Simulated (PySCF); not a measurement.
## How methods differ on the ionisation energy of Bh⁹⁵⁺

Bh⁹⁵⁺ [Ne] 3s2 → Bh⁹⁶⁺ [Ne] 3s1 [3s1/2^1, M_J = 1/2], as a difference of total energies. Computed with PySCF 2.14 in an even-tempered Gaussian basis (17 s from 46 bohr⁻², ratio 2.4; 15 p from 60 bohr⁻², ratio 2.4; 4 d from 190 bohr⁻², ratio 2.6; 4 f from 290 bohr⁻², ratio 2.6), with the two-component X2C-1e Hamiltonian. Correlated levels: 1s2 frozen; the 44 highest virtual spinors dropped. "Screened" scales the spin-orbit matrix elements by Boettger's factors to mimic the two-electron term; Breit and QED terms are absent.

```tsv
method	ionisation energy (eV)
GHF (spin-free)	17788.9
GMP2 (spin-free)	17791.8
GHF (screened spin-orbit)	17781.1
GMP2 (screened spin-orbit)	17785.4
```

Q: How much does correlation contribute at GMP2 (screened spin-orbit)?

A: 17785.4 − (17781.1) = 4.3 eV, measured against GHF (screened spin-orbit).

Breit and QED terms and the two-electron picture change are absent.

For comparison: 17700 ± 400 eV (theoretical estimate listed by NIST; NIST Atomic Spectra Database, ionization energies).
